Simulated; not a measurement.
Input (RPA@PBE/def2-TZVPP):

Input:
```yaml
crystal:
  periodic: [false, false, false]
  atoms:
    - {symbol: Sb, position_ang: [0.00343563, -0.00004988, 0.25533134]}
    - {symbol: F, position_ang: [-1.37945032, -1.00852517, -0.46401559]}
    - {symbol: F, position_ang: [-0.19341695, 1.69352816, -0.47944651]}
    - {symbol: F, position_ang: [1.55339872, -0.68472034, -0.50341548]}
basis:
  gaussian:
    orbitals: def2-TZVPP
hamiltonian:
  xc: pbe
total_charge: 1
magnetization: {spin_polarized: true, initial_magnetization: 1}
correlation: {method: rpa, electrons: outside_noble_gas}
```

End of the output:

```
integrals: 0.16 GiB planned
1085 factors; integrals over basis functions are off by at most 8.1e-4 eV
mean field: 0.48 GiB planned
mean field evaluation 1: about -14653.6337 eV, gradient 8.6e1 eV
mean field evaluation 2: about -14653.6251 eV, gradient 8.6e1 eV
mean field evaluation 4: about -14675.1820 eV, gradient 1.1e1 eV
mean field evaluation 8: about -14675.6931 eV, gradient 6.9e-1 eV
mean field evaluation 16: about -14675.6935 eV, gradient 2.8e-4 eV
mean field evaluation 32: about -14631.8559 eV, gradient 4.1e1 eV
mean field -14675.69350271 eV, -539.3217886822 hartree, gradient 6.9e-6 eV, S^2 0.752012; 0 other end points of the search recorded, 0 dependent functions left out
12 core orbitals not correlated
reference -14620.80375490 eV, -537.3046276559 hartree; 13, 12 occupied and 118, 119 virtual orbitals, 1085 factors
Total energy: -14656.49104781 eV, -538.6161114806 hartree
```
